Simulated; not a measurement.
The gradient vanishes at this geometry of [B(OH)2]+.

```xyz
5

B      0.0000     0.0000     0.0000
O      1.2619     0.0000     0.0761
H      1.9202    -0.0001     0.7975
O     -1.2619     0.0000    -0.0761
H     -1.9204    -0.0001    -0.7973
```
Charge +1, spin multiplicity 1.

**Question.** Minimum or saddle, according to PBE-D3(BJ)/def2-TZVP, restricted as run?

**Answer.** First-order saddle, 309i cm⁻¹. Harmonic wavenumbers (cm⁻¹): 309i, 388, 451, 550, 574, 1058 (the lowest ones). The lowest imaginary mode moves mainly H3, H5. Stepping along it and relaxing lowers the energy by 3.70 kJ/mol: the bonds are kept, in a shape that is bent, 172° (that point against this one: sorted bond angles differing by up to 8°), and the point group is then C2 (minimum). The finite-difference Hessian keeps the D3 coordination weights fixed.
